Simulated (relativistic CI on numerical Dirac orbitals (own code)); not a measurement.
# Energy levels of Re XXV

These numbers are calculated, not measured: Dirac-Coulomb-Breit CI, separate exchange-only KLI orbitals for each configuration, model QED (radiative potential, 1s self-energy scaled to tabulated hydrogen-like ionisation energies), unscaled Slater integrals (own radial code, finite nucleus).

Configurations in the expansion (outside the closed core [Ar] 3d10): 4s²4p⁶4d¹⁰4f⁵, 4s²4p⁶4d¹⁰4f⁴5s, 4s²4p⁶4d¹⁰4f³5s², 4s²4p⁶4d⁹4f⁶, 4s²4p⁶4d¹⁰4f⁴5p, 4s²4p⁶4d¹⁰4f³5s5p, 4s²4p⁶4d¹⁰4f³5p², 4s²4p⁶4d¹⁰4f⁴5d, 4s²4p⁶4d¹⁰4f³5s5d, 4s²4p⁵4d¹⁰4f⁶, 4s²4p⁶4d¹⁰4f⁴6s, 4s²4p⁶4d¹⁰4f⁴6p, 4s²4p⁶4d¹⁰4f⁴7s, 4p⁶4d¹⁰4f⁷. Levels of other configurations are missing.

The lowest level is 4s²4p⁶4d¹⁰4f⁵ ⁶H°5/2, with 72 % of that term; Hund's rules for 4s²4p⁶4d¹⁰4f⁵ give ⁶H° with J = 5/2, in agreement.

| No. | Configuration | Term | J | E (cm⁻¹) | % | Next component (%) | Landé g |
| --- | --- | --- | --- | --- | --- | --- | --- |
| 1 | 4s²4p⁶4d¹⁰4f⁵ | ⁶H° | 5/2 | 0.0 | 72 | 22 ⁴G° | 0.390 |
| 2 | 4s²4p⁶4d¹⁰4f⁵ | ⁶H° | 7/2 | 10734.4 | 83 | 14 ⁴G° | 0.854 |
| 3 | 4s²4p⁶4d¹⁰4f⁵ | ⁶H° | 9/2 | 20530.0 | 89 | 6 ⁴G° | 1.066 |
| 4 | 4s²4p⁶4d¹⁰4f⁵ | ⁶F° | 3/2 | 25520.4 | 72 | 15 ⁴F° | 0.982 |
| 5 | 4s²4p⁶4d¹⁰4f⁵ | ⁶F° | 5/2 | 25536.2 | 54 | 18 ⁴F° | 1.165 |
| 6 | 4s²4p⁶4d¹⁰4f⁵ | ⁶F° | 1/2 | 26367.8 | 84 | 14 ⁴D° | -0.552 |
| 7 | 4s²4p⁶4d¹⁰4f⁵ | ⁶H° | 11/2 | 29010.7 | 86 | 7 ⁴I° | 1.177 |
| 8 | 4s²4p⁶4d¹⁰4f⁵ | ⁶F° | 7/2 | 34921.6 | 71 | 15 ⁴F° | 1.332 |
| 9 | 4s²4p⁶4d¹⁰4f⁵ | ⁶H° | 13/2 | 36189.0 | 77 | 16 ⁴I° | 1.236 |
| 10 | 4s²4p⁶4d¹⁰4f⁵ | ⁶H° | 15/2 | 40977.2 | 55 | 26 ⁴I° | 1.231 |
| 11 | 4s²4p⁶4d¹⁰4f⁵ | ⁶F° | 9/2 | 44430.9 | 80 | 9 ⁴F° | 1.390 |
| 12 | 4s²4p⁶4d¹⁰4f⁵ | ⁶F° | 5/2 | 51015.4 | 32 | 23 ⁴G° | 0.915 |
| 13 | 4s²4p⁶4d¹⁰4f⁵ | ⁶F° | 11/2 | 53367.7 | 80 | 17 ⁴G° | 1.409 |
| 14 | 4s²4p⁶4d¹⁰4f⁵ | ⁴M° | 15/2 | 54754.7 | 49 | 19 ²L° | 0.958 |
| 15 | 4s²4p⁶4d¹⁰4f⁵ | ⁴F° | 3/2 | 58316.4 | 78 | 17 ⁶F° | 0.537 |
| 16 | 4s²4p⁶4d¹⁰4f⁵ | ⁴L° | 13/2 | 62680.7 | 43 | 26 ⁴K° | 0.934 |
| 17 | 4s²4p⁶4d¹⁰4f⁵ | ⁴I° | 9/2 | 62682.6 | 71 | 17 ²H° | 0.801 |
| 18 | 4s²4p⁶4d¹⁰4f⁵ | ⁴K° | 11/2 | 63313.6 | 51 | 28 ⁴I° | 0.889 |
| 19 | 4s²4p⁶4d¹⁰4f⁵ | ⁴G° | 7/2 | 66273.0 | 48 | 14 ⁴F° | 1.053 |
| 20 | 4s²4p⁶4d¹⁰4f⁵ | ⁴P° | 5/2 | 67637.7 | 32 | 21 ⁶P° | 1.385 |
| 21 | 4s²4p⁶4d¹⁰4f⁵ | ⁴M° | 17/2 | 69361.0 | 68 | 16 ⁴L° | 1.003 |
| 22 | 4s²4p⁶4d¹⁰4f⁵ | ²P° | 1/2 | 74859.9 | 64 | 24 ⁴D° | 0.414 |
| 23 | 4s²4p⁶4d¹⁰4f⁵ | ⁴K° | 15/2 | 77592.3 | 30 | 29 ⁴L° | 1.019 |
| 24 | 4s²4p⁶4d¹⁰4f⁵ | ⁴G° | 9/2 | 78277.3 | 54 | 26 ⁴H° | 1.103 |
| 25 | 4s²4p⁶4d¹⁰4f⁵ | ⁶P° | 3/2 | 78308.2 | 49 | 35 ⁴P° | 1.948 |
| 26 | 4s²4p⁶4d¹⁰4f⁵ | ⁴M° | 19/2 | 79184.5 | 68 | 15 ⁴L° | 1.064 |
| 27 | 4s²4p⁶4d¹⁰4f⁵ | ⁴F° | 5/2 | 81033.2 | 60 | 24 ⁴G° | 0.918 |
| 28 | 4s²4p⁶4d¹⁰4f⁵ | ⁴L° | 15/2 | 83225.3 | 26 | 25 ²K° | 1.054 |
| 29 | 4s²4p⁶4d¹⁰4f⁵ | ⁴L° | 13/2 | 83665.4 | 37 | 31 ⁴K° | 0.941 |
| 30 | 4s²4p⁶4d¹⁰4f⁵ | ⁴M° | 21/2 | 84300.8 | 64 | 29 ²N° | 1.100 |
| 31 | 4s²4p⁶4d¹⁰4f⁵ | ⁴H° | 11/2 | 84527.9 | 39 | 22 ⁴G° | 1.121 |
| 32 | 4s²4p⁶4d¹⁰4f⁵ | ⁴H° | 7/2 | 85629.3 | 50 | 28 ²G° | 0.806 |
| 33 | 4s²4p⁶4d¹⁰4f⁵ | ²G° | 9/2 | 86894.0 | 25 | 19 ⁴I° | 1.076 |
| 34 | 4s²4p⁶4d¹⁰4f⁵ | ⁴I° | 11/2 | 87411.0 | 47 | 35 ⁴K° | 0.925 |
| 35 | 4s²4p⁶4d¹⁰4f⁵ | ⁴L° | 17/2 | 88019.9 | 45 | 25 ²M° | 1.035 |
| 36 | 4s²4p⁶4d¹⁰4f⁵ | ⁴I° | 13/2 | 89025.3 | 35 | 30 ²K° | 1.018 |
| 37 | 4s²4p⁶4d¹⁰4f⁵ | ⁴D° | 7/2 | 89719.3 | 47 | 26 ⁶P° | 1.421 |
| 38 | 4s²4p⁶4d¹⁰4f⁵ | ⁶P° | 5/2 | 93084.2 | 42 | 19 ⁴D° | 1.462 |
| 39 | 4s²4p⁶4d¹⁰4f⁵ | ⁴H° | 13/2 | 93914.6 | 51 | 17 ⁴I° | 1.141 |
| 40 | 4s²4p⁶4d¹⁰4f⁵ | ⁴D° | 3/2 | 95485.3 | 57 | 15 ⁶P° | 1.359 |
| 41 | 4s²4p⁶4d¹⁰4f⁵ | ⁴F° | 7/2 | 96421.1 | 48 | 14 ²G° | 1.141 |
| 42 | 4s²4p⁶4d¹⁰4f⁵ | ⁴H° | 9/2 | 97018.1 | 41 | 21 ⁴G° | 1.023 |
| 43 | 4s²4p⁶4d¹⁰4f⁵ | ⁴K° | 17/2 | 97320.0 | 56 | 19 ²L° | 1.098 |
| 44 | 4s²4p⁶4d¹⁰4f⁵ | ⁴G° | 7/2 | 97949.5 | 64 | 12 ⁴H° | 1.002 |
| 45 | 4s²4p⁶4d¹⁰4f⁵ | ⁴G° | 5/2 | 100788.2 | 82 | 7 ²F° | 0.650 |

Energies count from the lowest computed level; ° marks odd parity.

The mean weight of the leading LS term, summed over parents, in these 45 levels is 57 %, and that of the leading jj configuration (from the same eigenvectors) 56 %.

At this charge energies of transitions that change n are usually good to better than 1 %, and those within a shell (Δn = 0) to a few per cent. Terms inside the open d or f shell come out 10 to 20 % too wide with unscaled integrals.

LS names give the leading component of a level, which can be under half, so a name can repeat, a term be missing and a line seem to break the LS rules.

Run time: the run behind this took 16 s on one thread (processor not recorded).
